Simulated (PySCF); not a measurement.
CH₃O, charge -1, singlet, geometry from GFN2-xTB (a state made from the parent by changing its charge) (in this run its highest filled SCF level lies above zero, so its values depend strongly on the basis, on diffuse functions most of all); DF-R2SCAN/aug-cc-pVDZ (PySCF).

The PySCF input:
```python
from pyscf import gto, scf, dft

mol = gto.M(
    atom='''
C    -0.51390156    0.07626767    0.02223563
O     0.76449148   -0.11345749   -0.03307821
H    -1.00021609   -0.07494676    1.06091615
H    -0.87862308    1.13345583   -0.27366344
H    -1.15368332   -0.60845513   -0.65604075
''',
    basis='aug-cc-pvdz',
    charge=-1,
    verbose=4,
)

mf = dft.RKS(mol)
mf.xc = 'r2scan'
mf = mf.density_fit(auxbasis='def2-universal-jkfit')
mf.kernel()
```

It wrote (shortened):

```
PySCF version 2.14.0

[INPUT] verbose = 4
[INPUT] num. atoms = 5
[INPUT] num. electrons = 18
[INPUT] charge = -1
[INPUT] spin (= nelec alpha-beta = 2S) = 0
[INPUT] symmetry False subgroup None
[INPUT] Mole.unit = angstrom
[INPUT] Symbol           X                Y                Z      unit          X                Y                Z       unit  Magmom
[INPUT]  1 C     -0.513901560000   0.076267670000   0.022235630000 AA   -0.971133203387   0.144125008459   0.042019250907 Bohr   0.0
[INPUT]  2 O      0.764491480000  -0.113457490000  -0.033078210000 AA    1.444679521763  -0.214403582881  -0.062508757591 Bohr   0.0
[INPUT]  3 H     -1.000216090000  -0.074946760000   1.060916150000 AA   -1.890134475483  -0.141628850324   2.004840964628 Bohr   0.0
[INPUT]  4 H     -0.878623080000   1.133455830000  -0.273663440000 AA   -1.660356987922   2.141921092992  -0.517148951906 Bohr   0.0
[INPUT]  5 H     -1.153683320000  -0.608455130000  -0.656040750000 AA   -2.180145509279  -1.149813554787  -1.239737344054 Bohr   0.0

nuclear repulsion = 34.8653176134127
number of shells = 31
number of NR pGTOs = 103
number of NR cGTOs = 73
basis = aug-cc-pvdz
ecp = {}

******** <class 'pyscf.df.df_jk.DFRKS'> ********
method = DFRKS
initial guess = minao
damping factor = 0
level_shift factor = 0
DIIS = <class 'pyscf.scf.diis.CDIIS'>
diis_start_cycle = 1
diis_space = 8
diis_damp = 0
SCF conv_tol = 1e-09
SCF conv_tol_grad = None
SCF max_cycles = 50
direct_scf = False
XC library pyscf.dft.libxc version 7.1.2
    S. Lehtola, C. Steigemann, M. J. T. Oliveira, and M. A. L. Marques,  SoftwareX 7, 1–5 (2018)
XC functionals = r2scan
    J. W. Furness, A. D. Kaplan, J. Ning, J. P. Perdew, and J. Sun,  J. Phys. Chem. Lett. 11, 8208–8215 (2020)
    J. W. Furness, A. D. Kaplan, J. Ning, J. P. Perdew, and J. Sun,  J. Phys. Chem. Lett. 11, 9248–9248 (2020)
    J. W. Furness, A. D. Kaplan, J. Ning, J. P. Perdew, and J. Sun,  J. Phys. Chem. Lett. 11, 8208–8215 (2020)
    J. W. Furness, A. D. Kaplan, J. Ning, J. P. Perdew, and J. Sun,  J. Phys. Chem. Lett. 11, 9248–9248 (2020)
radial grids:
    Treutler-Ahlrichs [JCP 102, 346 (1995); DOI:10.1063/1.469408] (M4) radial grids

becke partition: Becke, JCP 88, 2547 (1988); DOI:10.1063/1.454033
pruning grids: <function nwchem_prune>
grids dens level: 3
symmetrized grids: False
atomic radii adjust function: <function treutler_atomic_radii_adjust>
small_rho_cutoff = 0
Set gradient conv threshold to 3.16228e-05
Initial guess from minao.
tot grids = 57624
init E= -115.023543950879
  HOMO = -0.316296992601707  LUMO = -0.000413492946859773  gap/eV = 8.59563
cycle= 1 E= -114.827765874058  delta_E= 0.196  |g|= 0.969  |ddm|= 2.32
  HOMO = 0.175924603043834  LUMO = 0.196186398933887  gap/eV = 0.55135
cycle= 2 E= -106.294889342451  delta_E= 8.53  |g|= 3.25  |ddm|=  162
  HOMO = -0.0672758923386279  LUMO = 0.115674308080862  gap/eV = 4.97833
cycle= 3 E= -115.012756679899  delta_E= -8.72  |g|= 0.338  |ddm|=  162
  HOMO = 0.0664393437007505  LUMO = 0.138796091306476  gap/eV = 1.96893
cycle= 4 E= -115.050850736829  delta_E= -0.0381  |g|= 0.122  |ddm|= 1.38
  HOMO = 0.0775898799846126  LUMO = 0.137337124739044  gap/eV = 1.62581
cycle= 5 E= -115.051560256002  delta_E= -0.00071  |g|= 0.117  |ddm|= 0.502
  HOMO = 0.0676854630359513  LUMO = 0.135141213941382  gap/eV = 1.83556
cycle= 6 E= -115.054286958278  delta_E= -0.00273  |g|= 0.0181  |ddm|= 0.203
  HOMO = 0.0632602916033081  LUMO = 0.132719993007559  gap/eV = 1.89009
cycle= 7 E= -115.054370881051  delta_E= -8.39e-05  |g|= 0.00279  |ddm|= 0.0525
  HOMO = 0.0625076486654356  LUMO = 0.132266775182543  gap/eV = 1.89824
cycle= 8 E= -115.054372878607  delta_E= -2e-06  |g|= 0.000186  |ddm|= 0.0159
  HOMO = 0.0624716188527145  LUMO = 0.132288188264288  gap/eV = 1.89981
cycle= 9 E= -115.054372892066  delta_E= -1.35e-08  |g|= 6.84e-05  |ddm|= 0.0023
  HOMO = 0.0624798950459327  LUMO = 0.13229341620064  gap/eV = 1.89972
cycle= 10 E= -115.054372893349  delta_E= -1.28e-09  |g|= 8.56e-06  |ddm|= 0.000119
  HOMO = 0.0624824388503306  LUMO = 0.132295758173973  gap/eV = 1.89972
cycle= 11 E= -115.054372893366  delta_E= -1.69e-11  |g|= 3.9e-07  |ddm|= 3.44e-05
  HOMO = 0.0624823453326384  LUMO = 0.132295784830754  gap/eV = 1.89972
Extra cycle  E= -115.054372893367  delta_E= -7.96e-13  |g|= 7.85e-07  |ddm|= 4.17e-06
converged SCF energy = -115.054372893367
```
